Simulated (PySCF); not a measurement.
## Computed spin Hamiltonian

Species: C₈H₁₁ (doublet state).
Structure used (GFN2-xTB), in Å, numbered top down from 1:
```xyz
19
C8H11 angstrom
C      0.894   -1.333   -0.466
C      0.327   -0.058    0.014
C      1.339    1.025    0.256
C      2.535    1.086   -0.297
C     -0.382   -0.468    1.299
C     -1.695   -0.533    1.143
C     -2.124   -0.146   -0.239
C     -0.850    0.450   -0.857
H      0.281   -2.011   -1.028
H      1.802   -1.709   -0.036
H      1.004    1.806    0.928
H      2.882    0.327   -0.978
H      3.212    1.899   -0.097
H      0.183   -0.722    2.178
H     -2.406   -0.842    1.891
H     -2.951    0.566   -0.229
H     -2.462   -1.032   -0.784
H     -0.885    1.539   -0.805
H     -0.716    0.166   -1.899
```

The hyperfine couplings belong to this conformer and change with its torsions.

As a line formula: `[CH2][C@@]1(C=C)CCC=C1` [radical].

Level of theory: UKS B3LYP, pcH-1 on C H, non-relativistic, mean-field spin-orbit, GIAO (PySCF 2.14.0). Geometry: GFN2-xTB, one conformer, isolated molecule. Couplings are sensitive to structure, and on GFN2-xTB geometries they can be far from those on DFT ones. The SCF solution wasn't tested for stability.

| Property | Result |
| --- | --- |
| g1, g2, g3 | 2.00224, 2.00267, 2.00276 |
| g_iso | 2.00256 |
| Form of g | rhombic: the two nearest values differ by 18 % of g3 − g1 |
| ⟨S²⟩ | 0.7558 (exact 0.7500) |
| HOMO–LUMO gap, α and β orbitals | 5.48, 5.13 eV |

Isotropic coupling and dipolar principal values T1 to T3, in MHz; ρ(0) is the spin density at the nucleus:

```csv
atom,isotope,a_iso,T1,T2,T3,Mulliken spin population,ρ(0) (bohr⁻³)
C1,13C,92.4,-78.6,-77.8,156.4,1.04,0.0822
C2,13C,-25.0,-2.6,0.1,2.5,-0.07,-0.0223
C3,13C,15.6,-1.9,-1.4,3.4,0.01,0.0138
C4,13C,2.8,-1.9,0.0,1.9,0.00,0.0025
C5,13C,66.2,-12.7,-1.3,13.9,-0.03,0.0589
C6,13C,9.8,-10.1,-9.0,19.0,0.12,0.0087
C7,13C,-3.8,-0.5,-0.1,0.7,-0.01,-0.0034
C8,13C,7.8,-2.0,-1.5,3.5,0.01,0.0069
H9,1H,-57.3,-37.6,-0.4,38.0,-0.04,-0.0128
H10,1H,-57.8,-37.8,-0.3,38.1,-0.04,-0.0129
H11,1H,-1.5,-2.1,-1.4,3.5,0.00,-0.0003
H12,1H,0.4,-5.5,-3.2,8.7,0.00,0.0001
H13,1H,0.1,-1.5,-1.0,2.6,0.00,0.0000
H14,1H,0.0,-4.1,-2.4,6.5,0.00,0.0000
H15,1H,-1.3,-5.4,-1.1,6.4,0.00,-0.0003
H16,1H,4.2,-1.5,-0.6,2.0,0.00,0.0009
H17,1H,8.7,-2.1,-0.9,3.0,0.00,0.0020
H18,1H,-1.1,-2.1,-1.3,3.4,0.00,-0.0002
H19,1H,-1.8,-4.2,-2.5,6.7,0.00,-0.0004
```

Largest spin populations (Mulliken): C1 (+1.04), C6 (+0.12) and C2 (-0.07). No atom but C1 exceeds +0.15. The positive populations add up to 1.20 and the negative ones to -0.20, together 2S = 1. The angles at C1 add up to 357.8°, so it is nearly planar; its axial dipolar tensor and the negative couplings of its protons fit spin in a p orbital normal to that plane.

Axes: g3 points within 9° of the C1–H10 bond.

Under fast tumbling the dipolar parts average out, and these isotropic splittings remain (the largest six): 2 × 1H (H9/H10, I = 1/2, 3 lines) with 2.05 mT, 1 × 1H (H17, I = 1/2, 2 lines) with 0.31 mT, 1 × 1H (H16, I = 1/2, 2 lines) with 0.15 mT, 1 × 1H (H19, I = 1/2, 2 lines) with 0.06 mT, 1 × 1H (H11, I = 1/2, 2 lines) with 0.05 mT and 1 × 1H (H15, I = 1/2, 2 lines) with 0.05 mT.

Nuclei that the bonding pattern makes equivalent are averaged, as if the motion that swaps them (rotation, inversion, ring flip) were fast.

The 13C coupling of C1 (92.4 MHz) shows only in satellite lines or after enrichment, since that isotope makes up about 1.07 % of natural carbon.

β density exceeds α density at some nuclei, such as C2 (-0.0223), H9/H10 (-0.0129) and C7 (-0.0034), spin density in bohr⁻³. In a single determinant that takes different orbitals for the two spins, that is spin polarisation.

Hardware: an Arm Neoverse V1 with one thread, shared host. Cost: 1.8 min of wall time (with the writing of density and orbital grids), 0.96 GiB resident at most.
